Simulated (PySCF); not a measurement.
## How methods differ on the ionisation energy of No⁹¹⁺

No⁹¹⁺ [Ne] 3s1 (2S) → No⁹²⁺ [Ne] (1S), as a difference of total energies. Calculation: PySCF 2.14, in an uncontracted even-tempered set (19 s from 37 bohr⁻², ratio 2.2; 15 p from 48 bohr⁻², ratio 2.2; 5 d from 170 bohr⁻², ratio 2.4; 4 f from 260 bohr⁻², ratio 2.4; 4 g from 390 bohr⁻², ratio 2.4); scalar relativity by spin-free X2C-1e. Correlated levels: outer shells: 1s2 frozen; virtual orbitals above 40 to 60 times the deepest correlated orbital energy dropped. The calculations carry no spin-orbit coupling.

| method | ionisation energy (eV) |
| --- | --- |
| UHF | 15868.1 |
| LDA | 15872.5 |
| PBE | 15883.6 |
| PBE0 | 15879.8 |
| r2SCAN | 15867.7 |
| B97-3 | 15875.9 |
| B3LYP | 15880.0 |
| MP2 (outer shells) | 15869.1 |
| SCS-MP2 (outer shells) | 15868.9 |

Breit and QED terms and the two-electron picture change are absent.

For comparison: 15800 ± 300 eV (theoretical estimate listed by NIST; NIST Atomic Spectra Database, ionization energies).
